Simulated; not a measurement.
Reaction (ligand exchange at a Zn–C bond): `O[CH2][Zn][F]` + HBr → `[F][Zn][Br]` + CH₃OH

Calculated with an electronic-structure code (gas phase, PBE0-D4/def2-TZVP geometries, no zero-point term in ΔE). CBS: MP2 limit from def2 TZ/QZ plus the TZ coupled-cluster correction, frozen cores. This one scheme is used for every species. Functionals use def2-TZVPP. HSE06 is defined as in plane-wave codes. For Br outer-core shells are correlated without core-valence functions, which leaves a few kJ/mol of doubt a bond. Scalar relativity is left out up to krypton. Each species was taken in one conformer, which may not be the lowest.

(1) Is it downhill or uphill in electronic energy at CCSD(T)/CBS, and by how much? (Best estimate.)

(2) What do these levels give: LDA (SPW92), r2SCAN0-D4, HSE06, BHLYP, MP2/def2-QZVPP, SCS-MP2/def2-QZVPP? (Estimate.)

Largest T1 diagnostic among the species: 0.016.

Answers

(1) The calculation gave: Downhill: ΔE = -175.4 kJ/mol.

(2) Computed: LDA (SPW92) -135.8, r2SCAN0-D4 -174.0, HSE06 -165.4, BHLYP -182.8, MP2/def2-QZVPP -171.9, SCS-MP2/def2-QZVPP -175.6 kJ/mol.

Leaving LDA and LC-ωPBE aside and taking each functional with its dispersion term where it has one, the values, not all of them listed here, spread over 38.9 kJ/mol, from BHLYP-D4 to BLYP-D4. LDA lies +9.9 kJ/mol from PBE without D4. From PBE to PBE0 (25 % exact exchange), in def2-TZVPP and without D4, ΔE moves by −19.4 kJ/mol.

Wall-clock times of runs on species here (2 to 7 atoms): BLYP-D4/def2-TZVPP single point (4 runs), 0.44 to 1.2 s each on 2 to 4 threads; CCSD(T)/def2-QZVPP single point (2 runs), 6.5 to 87 s each on 2 threads. They ran on various AMD EPYC and Arm Neoverse processors (where recorded). Some hosts were shared, so the times are rough. The program was a development build.
